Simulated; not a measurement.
The neptunium ion Np2+, 91 electrons, occupied as [Hg] 5f5 6p5 7s1 (not the ground configuration).

All-electron calculation, scalar-relativistic Kohn-Sham, r2SCAN, spin-polarised, spherical densities, finite nucleus; open shells are filled with parallel spins first (spin-orbit coupling, left out, can overturn this in heavy ions); meta-GGA in the generalised Kohn-Sham scheme; Fermi nuclear charge, rms radius 5.7436 fm. Program: a radial shooting solver on a logarithmic mesh with Libxc functionals.

Energy parts (eV):
total: -782340.70
kinetic: 923049.47
electron-nucleus: -1981804.97
Hartree: 289510.50
exchange-correlation: -13095.68

Orbitals (lengths in bohr, moments of r in powers of bohr; <r^-3> diverges for s and p1/2; r(max) is where P^2 peaks):
| orbital | occ. | eigenvalue (eV) | <r^-3> | r(max) |
|---|---|---|---|---|
| 1s up | 1 | -119171.3 | - | 0.007970 |
| 1s down | 1 | -119171.2 | - | 0.007970 |
| 2s up | 1 | -22423.66 | - | 0.04750 |
| 2s down | 1 | -22423.65 | - | 0.04750 |
| 2p up | 3 | -18570.47 | 49760 | 0.04070 |
| 2p down | 3 | -18570.44 | 49760 | 0.04070 |
| 3s up | 1 | -5707.375 | - | 0.1344 |
| 3s down | 1 | -5706.693 | - | 0.1344 |
| 3p up | 3 | -4636.691 | 12150 | 0.1375 |
| 3p down | 3 | -4635.977 | 12150 | 0.1374 |
| 3d up | 5 | -3718.257 | 1333 | 0.1126 |
| 3d down | 5 | -3717.709 | 1333 | 0.1126 |
| 4s up | 1 | -1482.685 | - | 0.2993 |
| 4s down | 1 | -1482.297 | - | 0.2994 |
| 4p up | 3 | -1131.768 | 3212 | 0.3202 |
| 4p down | 3 | -1131.488 | 3209 | 0.3202 |
| 4d up | 5 | -781.3179 | 322.3 | 0.3233 |
| 4d down | 5 | -780.9841 | 322.1 | 0.3233 |
| 4f up | 7 | -412.5222 | 72.16 | 0.2810 |
| 4f down | 7 | -411.8954 | 72.14 | 0.2811 |
| 5s up | 1 | -343.3341 | - | 0.6226 |
| 5s down | 1 | -341.2468 | - | 0.6213 |
| 5p up | 3 | -235.1126 | 753.0 | 0.6914 |
| 5p down | 3 | -232.2324 | 762.7 | 0.6895 |
| 5d up | 5 | -120.9868 | 61.91 | 0.7804 |
| 5d down | 5 | -117.2237 | 63.08 | 0.7774 |
| 5f up | 5 | -19.2318 | 6.135 | 1.028 |
| 5f down | 0 | -14.7376 | 6.137 | 1.019 |
| 6s up | 1 | -66.6440 | - | 1.326 |
| 6s down | 1 | -62.2389 | - | 1.330 |
| 6p up | 3 | -40.1919 | 125.3 | 1.578 |
| 6p down | 2 | -36.5216 | 118.5 | 1.591 |
| 7s up | 1 | -16.4993 | - | 3.138 |

The highest occupied level is 7s up at -16.499 eV. The density falls to 0.001 e/bohr^3 at r = 4.38 bohr. The spin density at the nucleus is 237.8 e/bohr^3 (1s -1.0, 2s 0.8, 3s -15.4, 4s 23.5, 5s -72.1, 6s 47.7, 7s 254.3). Summed over all electrons, <r^2> = 64.91 bohr^2, which gives a Langevin (diamagnetic) susceptibility term of -51.4 x 10^-6 cm^3/mol. Spin moment in Bohr magnetons: 7.

The run behind this took 0.31 s on one thread (processor not recorded).
